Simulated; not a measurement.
Reaction (ligand exchange at the Si–F bond): `F[SiH](Cl)Cl` + CH₃OH → `CO[SiH](Cl)Cl` + H–F

Calculated with an electronic-structure code (gas phase, PBE0-D4/def2-TZVP geometries, no zero-point term in ΔE). CBS: MP2 limit from def2 TZ/QZ plus the TZ coupled-cluster correction, frozen cores. This one scheme is used for every species. Functionals use def2-TZVPP. HSE06 is defined as in plane-wave codes. Each species was taken in one conformer, which may not be the lowest.

| level | ΔE (kJ/mol) |
| --- | --- |
| HSE06-D4 | 25.9 |
| ωB97M-V | 28.2 |
| BHLYP | 35.0 |
| CCSD/def2-TZVPP | 27.3 |

Question: What does CCSD(T)/CBS give? (Estimate.)

Answer: the program gave: +24.2 kJ/mol. The listed levels differ from it by 1.7, 4.0, 10.8, 3.1 kJ/mol.

Largest T1 diagnostic among the species: 0.010.

From BLYP to BHLYP (50 % exact exchange), in def2-TZVPP and without D4, ΔE moves by −4.3 kJ/mol. The D4 term adds −10.2 kJ/mol with B3LYP and −5.8 kJ/mol with PBE0; it sums over pairs of atoms, weighted by their polarisabilities, and B3LYP, whose exchange is more repulsive, gets the larger term.

B3LYP here is the variant with VWN-RPA as its local correlation; programs differ in this.

CCSD(T)/CBS has its own doubt, a few kJ/mol and more with outer-core shells, so smaller differences from it don't rank the levels.

Wall times of runs on species here (2 to 9 atoms): PBE0-D4/def2-TZVPP single point (4 runs), 0.15 to 3.3 s each; PBE0-D4/def2-TZVP vibrational analysis (4 runs), 1.2 s to 2.3 min each. They ran on 2 to 4 threads of Arm Neoverse V1 (where recorded). Some hosts were shared, so the times are rough. The program was a development build.
